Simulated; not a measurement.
Reaction (redistribution): `COB(C)N` + `F[Si](Cl)(Cl)Cl` → `CB(N)Cl` + `CO[Si](F)(Cl)Cl`

Isolated molecules relaxed with PBE0-D4/def2-TZVP; ΔE leaves out vibrations. CBS: MP2 limit from def2 TZ/QZ plus the TZ coupled-cluster correction, frozen cores. This one scheme is used for every species. Functionals use def2-TZVPP. B3LYP here is the variant with VWN-RPA as its local correlation; programs differ in this. One conformer a species, not always the lowest.

Task: Is it downhill or uphill in electronic energy at CCSD(T)/CBS, and by how much? (An estimate is asked.)

Result: the program gave: Nearly level: ΔE = -2.3 kJ/mol.

Task: What do these levels give: r2SCAN-D4, r2SCAN, PBE0, B3LYP, SCS-MP2/def2-TZVPP, HF/CBS(def2)? (Estimate.)

Result: the program gave: r2SCAN-D4 -0.6, r2SCAN -0.6, PBE0 1.1, B3LYP -1.5, SCS-MP2/def2-TZVPP -5.0, HF/CBS(def2) -9.3 kJ/mol.

Largest T1 diagnostic among the species: 0.011.

In def2-TZVPP, CCSD(T) changes the Hartree–Fock value by +5.4 kJ/mol (the triples alone add +0.7 kJ/mol) and MP2 changes it by +5.2 kJ/mol.

Wall-clock times of runs on species here (5 to 13 atoms): PBE0-D4/def2-TZVPP single point (4 runs), 2.4 to 12 s each; PBE0-D4/def2-TZVP vibrational analysis (3 runs), 55 s to 1.7 min each. They ran on 2 to 4 threads of AMD EPYC 7R13 or Intel Xeon Platinum 8488C (where recorded). Some hosts were shared, and the program was a development build.
